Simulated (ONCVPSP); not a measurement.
Pseudopotential generation for indium (In): ONCV, PBEsol, fully relativistic.

Input for ONCVPSP 4.0.1:

```
# ATOM AND REFERENCE CONFIGURATION
# atsym  z   nc   nv     iexc    psfile
  In 49.00    6    5  -116133      upf
#
#   n    l    f
    1    0    2.00
    2    0    2.00
    2    1    6.00
    3    0    2.00
    3    1    6.00
    3    2   10.00
    4    0    2.00
    4    1    6.00
    4    2   10.00
    5    0    2.00
    5    1    1.00
#
# PSEUDOPOTENTIAL AND OPTIMIZATION
# lmax
    2
#
#   l,   rc,      ep,       ncon, nbas, qcut
    0    1.35    0.00    4    9    8.00
    1    1.60    0.00    4    8    8.90
    2    1.10    0.00    4    8    7.90
#
# LOCAL POTENTIAL
# lloc, lpopt,  rc(5),   dvloc0
    4    4    1.00    6.00
#
# VANDERBILT-KLEINMAN-BYLANDER PROJECTORs
# l, nproj, debl
    0    2    0.90
    1    2    3.70
    2    2    0.30
#
# MODEL CORE CHARGE
# icmod, fcfact, rcfact
    3    5.75    1.70
#
# LOG DERIVATIVE ANALYSIS
# epsh1, epsh2, depsh
   -6.00    5.00    0.04
#
# OUTPUT GRID
# rlmax, drl
    6.00    0.01
#
# TEST CONFIGURATIONS
# ncnf
    4
# nvcnf
#   n    l    f
    5
    4    0    2.00
    4    1    6.00
    4    2   10.00
    5    0    2.00
    5    1    0.00
#
    5
    4    0    2.00
    4    1    6.00
    4    2   10.00
    5    0    1.00
    5    1    0.00
#
    5
    4    0    2.00
    4    1    6.00
    4    2   10.00
    5    0    0.00
    5    1    0.00
#
    5
    4    0    2.00
    4    1    6.00
    4    2   10.00
    5    0    2.00
    5    1    0.50
#
```

Command:

```bash
oncvpspr.x < In.dat > In.out
```

The program printed (shortened: citation, most of the input echo, consistency checks and plot data are left out):

```
ONCVPSP  (Optimized Norm-Conservinng Vanderbilt PSeudopotential)
relativistic version 4.0.1

#   n    l    f        energy (Ha)
    1    0    2.00    -1.0187612D+03
    2    0    2.00    -1.5250392D+02
    2    1    6.00    -1.3449465D+02    -1.4223786D+02
    3    0    2.00    -2.8931040D+01
    3    1    6.00    -2.3389656D+01    -2.4788250D+01
    3    2   10.00    -1.5769871D+01    -1.6056531D+01
    4    0    2.00    -4.3886160D+00
    4    1    6.00    -2.7896079D+00    -3.0349254D+00
    4    2   10.00    -6.7022901D-01    -7.0188247D-01
    5    0    2.00    -3.0324096D-01
    5    1    1.00    -8.9081018D-02    -1.0040979D-01

Reference configufation results
  iterations    23
  all-electron total energy (Ha)   -5.88053623D+03

Begin loop to  construct optimized pseudo wave functions
and semi-local pseudopoentials for all angular momenta

Calculating optimized projector #   1

 for l=   0

    Fraction of norm inside rc  0.945169
    Optimizing pswf for qcut=   8.01 a_B^-1,  ecut=  32.05 Ha
    Residual kinetic energy error=  7.34D-05 Ha

    Energy error per electron        Cutoff
         Ha          eV             Ha
         0.01000     0.27211       20.28
         0.00100     0.02721       26.28
         0.00010     0.00272       31.32
         0.00001     0.00027      120.83

Calculating optimized projector #   2

 for l=   0

    Fraction of norm inside rc  0.057268
    Optimizing pswf for qcut=   8.01 a_B^-1,  ecut=  32.05 Ha
    Residual kinetic energy error=  5.83D-05 Ha

    Energy error per electron        Cutoff
         Ha          eV             Ha
         0.01000     0.27211       16.16
         0.00100     0.02721       25.04
         0.00010     0.00272       30.69
         0.00001     0.00027       69.21

Calculating optimized projector #   1

 for l=   1

    Fraction of norm inside rc  0.959936
    Optimizing pswf for qcut=   8.89 a_B^-1,  ecut=  39.50 Ha
    Residual kinetic energy error=  1.45D-08 Ha

    Energy error per electron        Cutoff
         Ha          eV             Ha
         0.01000     0.27211       18.07
         0.00100     0.02721       22.93
         0.00010     0.00272       27.24
         0.00001     0.00027       30.89

Calculating optimized projector #   2

 for l=   1

    Fraction of norm inside rc  0.034092
    Optimizing pswf for qcut=   8.89 a_B^-1,  ecut=  39.50 Ha
    Residual kinetic energy error=  1.24D-07 Ha

    Energy error per electron        Cutoff
         Ha          eV             Ha
         0.01000     0.27211       11.97
         0.00100     0.02721       17.20
         0.00010     0.00272       21.47
         0.00001     0.00027       24.91

Calculating optimized projector #   1

 for l=   1

    Fraction of norm inside rc  0.968440
    Optimizing pswf for qcut=   8.89 a_B^-1,  ecut=  39.50 Ha
    Residual kinetic energy error=  5.04D-08 Ha

    Energy error per electron        Cutoff
         Ha          eV             Ha
         0.01000     0.27211       19.35
         0.00100     0.02721       24.58
         0.00010     0.00272       29.00
         0.00001     0.00027       32.73

Calculating optimized projector #   2

 for l=   1

    Fraction of norm inside rc  0.041277
    Optimizing pswf for qcut=   8.89 a_B^-1,  ecut=  39.50 Ha
    Residual kinetic energy error=  9.75D-08 Ha

    Energy error per electron        Cutoff
         Ha          eV             Ha
         0.01000     0.27211       13.12
         0.00100     0.02721       18.68
         0.00010     0.00272       23.33
         0.00001     0.00027       27.12

WARNING wellstate: negative energy specified for n= 5 l=  2
WARNING scattering state with energy  0.25000000
WARNING will be used for the first projector

   Wellstate for l =  2  n =  5 kap= -3
     eigenvalue =   0.2500
     asymptotic potential =   0.7500
     half-point radius =  6.7967

Calculating optimized projector #   1

 for l=   2

    Fraction of norm inside rc  0.500917
    Optimizing pswf for qcut=   7.92 a_B^-1,  ecut=  31.34 Ha
    Residual kinetic energy error=  7.09D-03 Ha

    Energy error per electron        Cutoff
         Ha          eV             Ha
         0.01000     0.27211       29.99
         0.00100     0.02721       69.73
         0.00010     0.00272      181.31
         0.00001     0.00027      207.36

Calculating optimized projector #   2

 for l=   2

    Fraction of norm inside rc  0.029069
    Optimizing pswf for qcut=   7.92 a_B^-1,  ecut=  31.34 Ha
    Residual kinetic energy error=  6.06D-04 Ha

    Energy error per electron        Cutoff
         Ha          eV             Ha
         0.01000     0.27211       20.44
         0.00100     0.02721       29.47
         0.00010     0.00272       39.80
         0.00001     0.00027      156.16

   Wellstate for l =  2  n =  5 kap=  2
     eigenvalue =  -0.4019

Calculating optimized projector #   1

 for l=   2

    Fraction of norm inside rc  0.513918
    Optimizing pswf for qcut=   7.92 a_B^-1,  ecut=  31.34 Ha
    Residual kinetic energy error=  8.12D-03 Ha

    Energy error per electron        Cutoff
         Ha          eV             Ha
         0.01000     0.27211       30.51
         0.00100     0.02721       92.38
         0.00010     0.00272      183.29
         0.00001     0.00027      209.16

Calculating optimized projector #   2

 for l=   2

    Fraction of norm inside rc  0.028340
    Optimizing pswf for qcut=   7.92 a_B^-1,  ecut=  31.34 Ha
    Residual kinetic energy error=  6.68D-04 Ha

    Energy error per electron        Cutoff
         Ha          eV             Ha
         0.01000     0.27211       20.70
         0.00100     0.02721       29.80
         0.00010     0.00272       40.60
         0.00001     0.00027      164.40

Construct Vanderbilt / Kleinmman-Bylander projectors

B matrix Hermiticity error, ll=  0  kap= -1
   1   2    6.5255D-04

  Orthonormal projector coefficients  9.1119E+00  1.6687E+00

B matrix Hermiticity error, ll=  1  kap= -2
   1   2    2.4981D-04

  Orthonormal projector coefficients -7.1117E+00  1.2019E+00

B matrix Hermiticity error, ll=  1  kap=  1
   1   2    2.9348D-04

  Orthonormal projector coefficients  1.2001E+00 -1.1653E+00

B matrix Hermiticity error, ll=  2  kap= -3
   1   2    7.2877D-05

  Orthonormal projector coefficients -2.2179E+02 -3.0240E+00

B matrix Hermiticity error, ll=  2  kap=  2
   1   2    7.5643D-05

  Orthonormal projector coefficients -1.4598E+02 -3.1549E+00

 Orthonormal scalar projector coefficients, l =  1
 -4.9869E+00  1.1202E+00 -6.1940E-02  3.8445E-04

 Orthonormal spin-orbit projector coefficients, l =  1
 -4.3415E+00  3.4721E-01  4.0032E-02 -8.8175E-03

 Orthonormal scalar projector coefficients, l =  2
 -1.9146E+02 -3.0801E+00 -7.2446E-03 -9.1054E-05

 Orthonormal spin-orbit projector coefficients, l =  2
 -3.0372E+01  8.2901E-02  1.9518E-02 -3.5180E-03

Model core correction analysis
  based on d2Exc/dn_idn_j

d2excae - all-electron derivatives

   -2.587747D-02   -2.339987D-02   -1.655101D-02   -1.700838D-03
   -7.383069D-04
   -2.339993D-02   -2.194472D-02   -1.664651D-02   -2.039496D-03
   -8.003360D-04
   -1.655109D-02   -1.664655D-02   -1.560113D-02   -5.274847D-03
   -2.221299D-03
   -1.700837D-03   -2.039464D-03   -5.274512D-03   -2.170624D-02
   -1.737081D-02
   -7.383117D-04   -8.003320D-04   -2.221127D-03   -1.736844D-02
   -2.197521D-02

d2excps - pseudofunction derivatives with no core correction

   -4.344473D-02   -3.546502D-02   -2.325749D-02   -3.138195D-03
   -1.197328D-03
   -3.546590D-02   -3.288495D-02   -2.410960D-02   -3.034184D-03
   -1.201015D-03
   -2.325770D-02   -2.410973D-02   -2.248640D-02   -6.778297D-03
   -2.810872D-03
   -3.138652D-03   -3.034114D-03   -6.777573D-03   -2.686105D-02
   -2.134610D-02
   -1.197395D-03   -1.201011D-03   -2.810416D-03   -2.134110D-02
   -2.714047D-02

rms 2nd derivative error    6.527228E-03

rmatch, rhocmatch    0.5625   36.0654

Teter function model core charge with specified parameters

d2excps - pseudofunction derivatives with core correction

   -2.432190D-02   -2.297656D-02   -1.737266D-02   -1.647562D-03
   -6.783887D-04
   -2.297654D-02   -2.285598D-02   -1.888371D-02   -2.177103D-03
   -8.057275D-04
   -1.737264D-02   -1.888369D-02   -1.943163D-02   -6.444089D-03
   -2.623556D-03
   -1.647519D-03   -2.176997D-03   -6.443363D-03   -2.673081D-02
   -2.130602D-02
   -6.783837D-04   -8.057054D-04   -2.623098D-03   -2.130102D-02
   -2.712346D-02

rms 2nd derivative error    2.148959E-03

Pseudoatom total energy -192.025438

Diagnostic tests using Vanderbilt-Kleinman-Bylander pseudopotentials
  relativistic with J = L +/- 1/2 projectors

   l  kap   rcore       rmatch      e in        delta e    norm test   slope test

   0  -1   1.3551641   1.3963099  -4.3886160   0.0000087   1.0002285   1.0002154
   0  -1   1.3551641   1.3963099  -0.3032410   0.0000105   1.0000692   1.0000536

   1  -2   1.6022688   1.6509171  -2.7896079  -0.0000004   1.0003272   1.0003234
   1   1   1.6022688   1.6509171  -3.0349254   0.0000058   1.0002541   1.0002406
   1  -2   1.6022688   1.6509171  -0.0890810   0.0000010   1.0000086   1.0000167
   1   1   1.6022688   1.6509171  -0.1004098   0.0000079   1.0000616   1.0000536

   2  -3   1.1057592   1.1393324  -0.6702290   0.0000510   1.0001789   1.0004323
   2   2   1.1057592   1.1393324  -0.7018825   0.0004784   1.0003311   1.0010131
   2  -3   1.1057592   1.1393324   0.2500000   0.0001995   1.0002632   1.0002632
   2   2   1.1057592   1.1393324   0.2478838   0.0008464   1.0000500   1.0000500

Diagnostic tests using Vanderbilt-Kleinman-Bylander pseudopotentials
  relativistic with scalar and spin-orbit non-local projectors

   l  kap   rcore       rmatch      e in        delta e    norm test   slope test

   0  -1   1.3551641   1.3963099  -4.3886160   0.0000087   1.0002285   1.0002154
   0  -1   1.3551641   1.3963099  -0.3032410   0.0000105   1.0000692   1.0000536

   1  -2   1.6022688   1.6509171  -2.7896079  -0.0000177   1.0003265   1.0003186
   1   1   1.6022688   1.6509171  -3.0349254  -0.0000103   1.0002525   1.0002355
   1  -2   1.6022688   1.6509171  -0.0890810   0.0000010   1.0000086   1.0000167
   1   1   1.6022688   1.6509171  -0.1004098   0.0000079   1.0000614   1.0000537

   2  -3   1.1057592   1.1393324  -0.6702290  -0.0050834   0.9997351   0.9900784
   2   2   1.1057592   1.1393324  -0.7018825   0.0105049   1.0012001   1.0202972
   2  -3   1.1057592   1.1393324   0.2500000  -0.0098313   1.0004141   1.0004141
   2   2   1.1057592   1.1393324   0.2478838   0.0195808   1.0000521   1.0000521

Ghost test for J = L + 1/2

 Testing for bound ghosts
   n   l    E NL Schr. Eq   E Basis Diag.   E Cutoff

   1   0       -4.388607       -4.388607    191.03
   2   0       -0.303230       -0.215377    191.03

   2   1       -2.789608       -2.789604    118.86
   3   1       -0.089080        0.013541    118.86

       2                      -69.588497    281.31  WARNING - GHOST(-)
   3   2       -0.670178       -0.659682    281.31

 Testing for highly-localized positive-energy ghosts
       l    <radius>/rc     E Basis Diag.   E Cutoff

       2        0.929999       62.778413    281.31  WARNING - GHOST(+)

       2        0.942644      115.755998    281.31  WARNING - GHOST(+)

Ghost test for J = L - 1/2

 Testing for bound ghosts
   n   l    E NL Schr. Eq   E Basis Diag.   E Cutoff

   1   0       -4.388607       -4.388607    191.03
   2   0       -0.303230       -0.215377    191.03

   2   1       -3.034920       -3.034915    118.86
   3   1       -0.100402       -0.009783    118.86

       2                       -7.625153    281.31  WARNING - GHOST(-)
   3   2       -0.701404       -0.691911    281.31

 Testing for highly-localized positive-energy ghosts
       l    <radius>/rc     E Basis Diag.   E Cutoff

       2        0.403096       65.209608    281.31  WARNING - GHOST(+)

       2        0.759072      117.407644    281.31  WARNING - GHOST(+)

Test configuration 0

   n   l kap    f        eae           eps        diff
   1   0  -1  2.0000-1018.76116955
   2   0  -1  2.0000 -152.50392364
   2   1  -2  4.0000 -134.49465351
   2   1   1  2.0000 -142.23786378
   3   0  -1  2.0000  -28.93104018
   3   1  -2  4.0000  -23.38965577
   3   1   1  2.0000  -24.78824984
   3   2  -3  6.0000  -15.76987122
   3   2   2  4.0000  -16.05653131
   4   0  -1  2.0000   -4.38861599   -4.38860732    8.67E-06
   4   1  -2  4.0000   -2.78960787   -2.78960830   -4.36E-07
   4   1   1  2.0000   -3.03492539   -3.03491962    5.77E-06
   4   2  -3  6.0000   -0.67022901   -0.67017799    5.10E-05
   4   2   2  4.0000   -0.70188247   -0.70140407    4.78E-04
   5   0  -1  2.0000   -0.30324096   -0.30323043    1.05E-05
   5   1  -2  0.6667   -0.08908102   -0.08908003    9.92E-07
   5   1   1  0.3333   -0.10040979   -0.10040188    7.91E-06

    Total energies and differences
      AE_ref= -5.88053623E+03  AE_tst= -5.88053623E+03  dif=  0.00E+00
      PS_ref= -1.92025438E+02  PS_tst= -1.92025438E+02  dif=  8.53E-14
      PSP excitation error= -8.53E-14

Test configuration 1

   n   l kap    f        eae           eps        diff
   1   0  -1  2.0000-1019.03842837
   2   0  -1  2.0000 -152.77968709
   2   1  -2  4.0000 -134.77057883
   2   1   1  2.0000 -142.51384600
   3   0  -1  2.0000  -29.20660409
   3   1  -2  4.0000  -23.66522994
   3   1   1  2.0000  -25.06383136
   3   2  -3  6.0000  -16.04537396
   3   2   2  4.0000  -16.33203531
   4   0  -1  2.0000   -4.66423865   -4.66430599   -6.73E-05
   4   1  -2  4.0000   -3.06541073   -3.06544108   -3.04E-05
   4   1   1  2.0000   -3.31067098   -3.31070576   -3.48E-05
   4   2  -3  6.0000   -0.94528747   -0.94522754    5.99E-05
   4   2   2  4.0000   -0.97703867   -0.97655049    4.88E-04
   5   0  -1  2.0000   -0.55060132   -0.55058736    1.40E-05
   5   1  -2  0.0000   -0.30437044   -0.30437044    0.00E+00
   5   1   1  0.0000   -0.32052314   -0.32052314    0.00E+00

    Total energies and differences
      AE_ref= -5.88053623E+03  AE_tst= -5.88033881E+03  dif=  1.97E-01
      PS_ref= -1.92025438E+02  PS_tst= -1.91828021E+02  dif=  1.97E-01
      PSP excitation error=  4.88E-06

Test configuration 2

   n   l kap    f        eae           eps        diff
   1   0  -1  2.0000-1019.43225546
   2   0  -1  2.0000 -153.16843741
   2   1  -2  4.0000 -135.15958142
   2   1   1  2.0000 -142.90298871
   3   0  -1  2.0000  -29.59577125
   3   1  -2  4.0000  -24.05438363
   3   1   1  2.0000  -25.45299794
   3   2  -3  6.0000  -16.43423998
   3   2   2  4.0000  -16.72089673
   4   0  -1  2.0000   -5.05364524   -5.05480257   -1.16E-03
   4   1  -2  4.0000   -3.45477629   -3.45516534   -3.89E-04
   4   1   1  2.0000   -3.70005254   -3.70057825   -5.26E-04
   4   2  -3  6.0000   -1.32947628   -1.32932671    1.50E-04
   4   2   2  4.0000   -1.36164293   -1.36105961    5.83E-04
   5   0  -1  1.0000   -0.87022871   -0.87034304   -1.14E-04
   5   1  -2  0.0000   -0.58636053   -0.58636053    0.00E+00
   5   1   1  0.0000   -0.60828731   -0.60828731    0.00E+00

    Total energies and differences
      AE_ref= -5.88053623E+03  AE_tst= -5.87963032E+03  dif=  9.06E-01
      PS_ref= -1.92025438E+02  PS_tst= -1.91119491E+02  dif=  9.06E-01
      PSP excitation error= -3.33E-05

Test configuration 3

psatom_r: WARNING lschvkbb convergence error n,l,kap,iter=   3   1  -2

ea(ii),et,emin,emax -9.662693E-02 -1.062896E-01 -1.062896E-01 -1.062896E-01
run_config_r: WARNING for fully non-local PS atom,
 WARNING no output for configuration 4

Test configuration 4

   n   l kap    f        eae           eps        diff
   1   0  -1  2.0000-1018.89073165
   2   0  -1  2.0000 -152.63296411
   2   1  -2  4.0000 -134.62375405
   2   1   1  2.0000 -142.36698476
   3   0  -1  2.0000  -29.06000861
   3   1  -2  4.0000  -23.51862856
   3   1   1  2.0000  -24.91722476
   3   2  -3  6.0000  -15.89881805
   3   2   2  4.0000  -16.18547850
   4   0  -1  2.0000   -4.51763828   -4.51764220   -3.92E-06
   4   1  -2  4.0000   -2.91871242   -2.91871805   -5.63E-06
   4   1   1  2.0000   -3.16400339   -3.16400522   -1.82E-06
   4   2  -3  6.0000   -0.79912670   -0.79907302    5.37E-05
   4   2   2  4.0000   -0.83081381   -0.83033250    4.81E-04
   5   0  -1  2.0000   -0.42077586   -0.42076208    1.38E-05
   5   1  -2  0.3333   -0.19093103   -0.19092781    3.22E-06
   5   1   1  0.1667   -0.20462404   -0.20461304    1.10E-05

    Total energies and differences
      AE_ref= -5.88053623E+03  AE_tst= -5.88046472E+03  dif=  7.15E-02
      PS_ref= -1.92025438E+02  PS_tst= -1.91953927E+02  dif=  7.15E-02
      PSP excitation error=  2.48E-06
```

Note: ghosts flagged at negative energy: d5/2 at -1893.6 eV, d3/2 at -207.5 eV; GHOST(+) flags only above 600 eV. A true bound ghost makes a file unfit for plane-wave use.

The run took about 6.8 s on one core of a shared server CPU.
